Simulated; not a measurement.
Bonds to the group Y in Y-Sn(N(CH3)2)3. Gas-phase values, no solvent. Each species was relaxed from one start; no search for lower structures was made at this level. In the def2 sets, heavy atoms carry core potentials. Strings in code marks are SMILES.

The LUMO from two functionals at the same geometries (PBE0-D3(BJ)/def2-SVP), both: PBE-D3(BJ)/def2-SVP and PBE0-D3(BJ)/def2-SVP.

| species | PBE-D3(BJ)/def2-SVP (eV) | PBE0-D3(BJ)/def2-SVP (eV) |
|---|---|---|
| Y = methyl (`C[N](C)[Sn]([CH3])([N](C)C)[N](C)C`) | -0.49 | 0.51 |
| Y = ethyl (`C[CH2][Sn]([N](C)C)([N](C)C)[N](C)C`) | -0.49 | 0.51 |
| Y = isopropyl (`C[CH](C)[Sn]([N](C)C)([N](C)C)[N](C)C`) | -0.53 | 0.47 |
| Y = tert-butyl | -0.61 | 0.39 |
| Y = vinyl | -1.42 | -0.48 |
| Y = allyl | -1.07 | -0.08 |
| Y = phenyl (`C[N](C)[Sn]([N](C)C)([c]1ccccc1)[N](C)C`) | -1.44 | -0.60 |
| Y = trifluoromethyl (`C[N](C)[Sn]([N](C)C)([N](C)C)[C](F)(F)F`) | -1.04 | -0.07 |
| Y = 2,2,2-trifluoroethyl (`C[N](C)[Sn]([CH2]C(F)(F)F)([N](C)C)[N](C)C`) | -0.79 | 0.22 |
| Y = but-3-enyl (`C[N]([Sn]([CH2]CC=C)([N](C)C)[N](C)C)C`) | -0.89 | 0.11 |

Over these rows, drawn at random from the members with no instability flagged (it was tested for open shells, ions and some series alone), PBE minus PBE0-D3(BJ): mean -0.98 eV, from -1.01 eV to -0.84 eV.
